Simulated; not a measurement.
A set of 12 reactions (ligand exchange), with CCSD(T)/CBS values in kJ/mol:

```tsv
reaction	ΔE
`[SiH3][SiH2]CC=S` + `CO[SiH](O)Cl` → `CO[SiH](Cl)O[SiH3]` + `[SiH3]CC=S`	-99.6
`C[Se][AlH2]` + `[AsH3]` → `C[Se][AsH2]` + `[AlH3]`	94.5
`[CH3][SbH][NH2]` + CH₃OH → `C[O][SbH][NH2]` + CH₄	-49.2
`C[O][InH][CH3]` + CH₃NH₂ → `C[NH][InH][CH3]` + CH₃OH	18.1
`O[SiH2][SnH2][SiH3]` + NH₃ → `[NH2][SnH2][SiH2]O` + SiH₄	30.4
`S[SiH2][GaH2]` + CH₃OH → `CO[SiH2]S` + `[GaH3]`	-75.6
`FC([SiH3])[SiH2][SiH3]` + `O[SiH2]S` → `[SiH3][SiH2]O[SiH2]S` + `FC[SiH3]`	-108.9
`B[CH2][AlH][GeH3]` + `[SiH3][SiH2]S` → `[SiH3][SiH2][S][GeH3]` + `B[CH2][AlH2]`	-20.2
`F[SiH2]C#[C][GeH3]` + `O[SiH2]F` → `F[SiH2]O[SiH2]F` + `C#[C][GeH3]`	-87.0
`C#[C][SnH]([CH3])[F]` + `CC(C)(C)N` → `[CH3][SnH]([F])[NH]C(C)(C)C` + `C#C`	12.8
`[SiH3][SiH2]CC=S` + `O[SiH2]O` → `O[SiH2]O[SiH2][SiH3]` + `CC=S`	-92.1
`CC[SiH2]SC` + H₂Se → `CS[SiH2][SeH]` + `CC`	-72.4
```

Program: an electronic-structure code. Geometries: PBE0-D4/def2-TZVP. ΔE: electronic, gas phase. CCSD(T)/CBS adds triple-zeta CCSD(T) − MP2 to the extrapolated MP2 energy (def2 sets, frozen cores). This one scheme is used for every species. DFT in def2-TZVPP. Elements past krypton have def2 core potentials. For As, Ga, Ge, In, Sb, Se, Sn outer-core shells are correlated without core-valence functions, which leaves a few kJ/mol of doubt a bond. Scalar relativity is left out up to krypton. Each species was taken in one conformer, which may not be the lowest.

Problem. Give the mean, mean absolute and largest difference (level minus CCSD(T)/CBS, kJ/mol) for: PBE-D4, r2SCAN-D4, PBE0-D4, ωB97M-V, PBE, r2SCAN, MP2/def2-TZVPP, SCS-MP2/def2-TZVPP, CCSD/def2-TZVPP, CCSD(T)/def2-TZVPP, HF/def2-QZVPP, SCS-MP2/def2-QZVPP, HF/CBS(def2), CCSD/CBS(def2). (Best estimate.)

Solution. The program gave:
```json
{"level": "PBE-D4", "mean": "8.3", "mean absolute": "9.9", "largest": "28.1"}
{"level": "r2SCAN-D4", "mean": "2.3", "mean absolute": "3.6", "largest": "7.9"}
{"level": "PBE0-D4", "mean": "6.3", "mean absolute": "6.9", "largest": "19.0"}
{"level": "ωB97M-V", "mean": "-0.2", "mean absolute": "2.7", "largest": "-7.4"}
{"level": "PBE", "mean": "9.1", "mean absolute": "10.6", "largest": "25.8"}
{"level": "r2SCAN", "mean": "2.5", "mean absolute": "4.0", "largest": "8.1"}
{"level": "MP2/def2-TZVPP", "mean": "-1.7", "mean absolute": "3.8", "largest": "-9.0"}
{"level": "SCS-MP2/def2-TZVPP", "mean": "-4.0", "mean absolute": "5.6", "largest": "-13.3"}
{"level": "CCSD/def2-TZVPP", "mean": "-0.3", "mean absolute": "3.7", "largest": "9.1"}
{"level": "CCSD(T)/def2-TZVPP", "mean": "0.7", "mean absolute": "1.9", "largest": "6.5"}
{"level": "HF/def2-QZVPP", "mean": "-10.2", "mean absolute": "16.2", "largest": "-37.0"}
{"level": "SCS-MP2/def2-QZVPP", "mean": "-4.7", "mean absolute": "5.6", "largest": "-13.9"}
{"level": "HF/CBS(def2)", "mean": "-10.4", "mean absolute": "16.4", "largest": "-37.4"}
{"level": "CCSD/CBS(def2)", "mean": "-1.0", "mean absolute": "2.4", "largest": "-5.3"}
```

The largest T1 diagnostic in the set is 0.016, for `CC=S` (customary mark 0.02).

CCSD(T)/CBS is a level of theory with its own doubt, and the functionals carry their triple-zeta basis error, so these figures describe this set and don't rank the functionals.

Wall times of runs on species here (3 to 22 atoms): PBE-D4/def2-TZVPP single point (45 runs), 0.3 to 11 s each on 2 to 6 threads, plus one NVIDIA H100 GPU for 4 of the runs; r2SCAN-D4/def2-TZVPP single point (45 runs), 0.6 to 28 s each on 2 to 6 threads, plus one NVIDIA H100 GPU for 4 of the runs; wB97M-V/def2-TZVPP single point (45 runs), 0.9 to 25 s each on 2 to 6 threads, plus one NVIDIA H100 GPU for 4 of the runs; CCSD(T)/def2-QZVPP single point (12 runs), 4.8 s to 4.8 min each on 2 threads, plus one NVIDIA H100 GPU for 2 of the runs; CCSD(T)/def2-TZVPP single point (45 runs), 0.55 s to 16 min each on 2 to 6 threads, plus one NVIDIA H100 GPU for 8 of the runs; PBE0-D4/def2-TZVP vibrational analysis (31 runs), 1.7 s to 9 min each on 2 to 4 threads, plus one NVIDIA H100 GPU for one of the runs. They ran on various AMD EPYC, Arm Neoverse and Intel Xeon processors (where recorded). Some hosts and some GPUs were shared, and the program was a development build.
